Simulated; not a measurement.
GaCl2(nPr) (C₃H₇Cl₂Ga). Total charge 0; singlet. Geometry B3LYP-D4/def2-SVP; atoms count from 1.

```xyz
13

C    -0.001    0.690    0.412
C    -0.137   -0.634   -0.358
C    -1.590   -1.102   -0.466
Cl    3.153    0.798    2.211
Cl    2.831    2.473   -0.989
Ga    1.863    1.302    0.550
H    -0.573    1.491   -0.085
H    -0.392    0.589    1.438
H     0.462   -1.419    0.137
H     0.287   -0.524   -1.372
H    -2.208   -0.356   -0.992
H    -1.665   -2.052   -1.019
H    -2.032   -1.257    0.532
```

Q: Estimate the Mulliken populations from the PBE0/def2-TZVP orbitals of the program.

A: 
| atom | charge (e) |
| --- | --- |
| C1 | -0.35 |
| C2 | -0.24 |
| C3 | -0.36 |
| Cl4 | -0.29 |
| Cl5 | -0.29 |
| Ga6 | 0.62 |
| H7 | 0.14 |
| H8 | 0.14 |
| H9 | 0.12 |
| H10 | 0.12 |
| H11 | 0.12 |
| H12 | 0.13 |
| H13 | 0.12 |
Mulliken values depend strongly on the basis.

Q: And the Mayer bond orders between heavy atoms (over 0.3)?

A: C1–C2 1.02 (1.54 Å); C1–Ga6 1.00 (1.97 Å); C2–C3 1.00 (1.53 Å); Cl4–Ga6 1.09 (2.16 Å); Cl5–Ga6 1.09 (2.16 Å).
